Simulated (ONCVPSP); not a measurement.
**Cm (Z = 96), ONCV: configuration errors across variants**

curium (Cm), optimised norm-conserving Vanderbilt (ONCV), made with ONCVPSP 4.0.1 (PBE, fully relativistic). Core [Xe] 4f14 5d10, reference 5f7 6s2 6p6 6d1 7s1.5 (charge +0.5). Waves: 6s+7s: rc 2.35 bohr, ncon 4, nbas 7, qcut 5.4 1/bohr, 2 projectors; 6p: rc 1.80 bohr, ncon 4, nbas 8, qcut 4.4 1/bohr, 3 projectors, debl 2.7 Ha; 6d: rc 3.20 bohr, ncon 4, nbas 9, qcut 4.9 1/bohr, 3 projectors, debl 1.6 Ha; 5f: rc 1.25 bohr, ncon 4, nbas 8, qcut 15.6 1/bohr, 3 projectors, debl 1.4 Ha. Local part: polynomial inside 1.25 bohr (lpopt 5, dvloc0 0 Ha). Core correction: Teter function fitted to the true core (icmod 2), fcfact 0.25.

Open shells are filled in proportion to 2j + 1.

All-electron excitation energies from the reference (eV): (1) 5f7 6s2 6p6 6d1 7s2 -2.906; (2) 5f7 6s2 6p6 6d1 7s1 4.247; (3) 5f7 6s2 6p6 6d1 7s0 17.082; (4) 5f6 6s2 6p6 6d2 7s1 10.786.

3 further variants failed, have other tests or too few solved ones, and are left out.

A true bound ghost makes a file unfit for plane-wave use even where its test errors are small: the radial tests pick states by their node count and pass the ghost by.

Errors AE − PS in meV (a dash: test not solved or not reliable):

| change | (1) | (2) | (3) | (4) | bound ghosts | GHOST(+) flags above zero |
| --- | --- | --- | --- | --- | --- | --- |
| base | -0.1 | -0.1 | -1.3 | -78 | s | p3/2, d5/2, p1/2, d3/2, f5/2 |
| s: qcut 4; p: qcut 3.3; d: qcut 3.6; f: qcut 11.6 | -0.2 | -0.3 | -4.4 | -101 | s, f7/2 | p3/2, d5/2, f7/2, p1/2, d3/2, f5/2 |
| s: qcut 4.4; p: qcut 3.5; d: qcut 3.9; f: qcut 12.6 | -0.2 | -0.2 | -3.0 | -50 | s, f5/2 | p3/2, d5/2, f7/2, p1/2, d3/2 |
| s: qcut 5; p: qcut 4.1; d: qcut 4.6; f: qcut 14.5 | -0.2 | -0.2 | -1.8 | -77 | s | p3/2, d5/2, p1/2, d3/2, f5/2 |
| f: qcut 15.7 | -0.1 | -0.1 | -1.3 | -78 | s | p3/2, d5/2, p1/2, d3/2, f5/2 |
| s: qcut 5.8; p: qcut 4.8; d: qcut 5.3; f: qcut 16.8 | -0.1 | -0.1 | -0.9 | -81 | s | p3/2, d5/2, p1/2, d3/2 |
| s: qcut 7.4; p: qcut 6; d: qcut 6.7; f: qcut 21.3 | 0.0 | 0.0 | -0.1 | -117 | s, f7/2, f5/2 | p3/2, d5/2, p1/2, d3/2 |

Problem. Give the same row for: s: qcut 6.3; p: qcut 5.1; d: qcut 5.7; f: qcut 18.2.

Solution. -0.1, -0.1, -0.6, -79; bound ghosts: s; GHOST(+) flags above zero: p3/2, d5/2, f7/2, p1/2, d3/2, f5/2.

Timing: 8 timed runs behind this took 21 to 23 s of wall time each (median 22 s), on one thread (processor not recorded).
